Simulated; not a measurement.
`CC(C)[NH][Hf]([Cl])([Cl])[Cl]` + `CCCCN` → `CCCCNC(C)C` + `[NH2][Hf]([Cl])([Cl])[Cl]`  (substitution at a C–N bond)

Computed with an electronic-structure code on PBE0-D4/def2-TZVP structures; ΔE is electronic, products minus reactants. CCSD(T)/CBS adds triple-zeta CCSD(T) − MP2 to the extrapolated MP2 energy (def2 sets, frozen cores). Functionals use def2-TZVPP. Elements past krypton have def2 core potentials. For Hf outer-core shells are correlated without core-valence functions, which leaves a few kJ/mol of doubt a bond. Each species was taken in one conformer, which may not be the lowest.

Is it downhill or uphill in electronic energy at CCSD(T)/CBS, and by how much? (Estimate.)

Computed: Uphill: ΔE = +9.5 kJ/mol.

What do these levels give: r2SCAN-D4, ωB97X-V, HF/def2-TZVPP, MP2/def2-TZVPP, CCSD/def2-TZVPP, MP2/def2-QZVPP? (An estimate is asked.)

The program gave: r2SCAN-D4 5.6, ωB97X-V 5.2, HF/def2-TZVPP 0.0, MP2/def2-TZVPP 14.5, CCSD/def2-TZVPP 9.4, MP2/def2-QZVPP 13.5 kJ/mol.

Largest T1 diagnostic among the species: 0.014.

In def2-TZVPP, CCSD(T) changes the Hartree–Fock value by +11.4 kJ/mol (the triples alone add +1.9 kJ/mol) and MP2 changes it by +14.6 kJ/mol. The D4 term adds +4.5 kJ/mol with B3LYP and +2.3 kJ/mol with PBE0; it sums over pairs of atoms, weighted by their polarisabilities, and B3LYP, whose exchange is more repulsive, gets the larger term.

B3LYP here is the variant with VWN-RPA as its local correlation; programs differ in this.

Wall times of runs on species here (7 to 25 atoms): PBE0-D4/def2-TZVPP single point (4 runs), 1.9 to 10 s each on 4 to 5 threads, plus one NVIDIA H100 GPU for 2 of the runs; PBE0-D4/def2-TZVP vibrational analysis (2 runs), 2.1 to 3.8 min each on 4 to 5 threads, plus one NVIDIA H100 GPU for one of the runs. They ran on various AMD EPYC, Arm Neoverse and Intel Xeon processors. The hosts and some GPUs were shared, and the program was a development build.
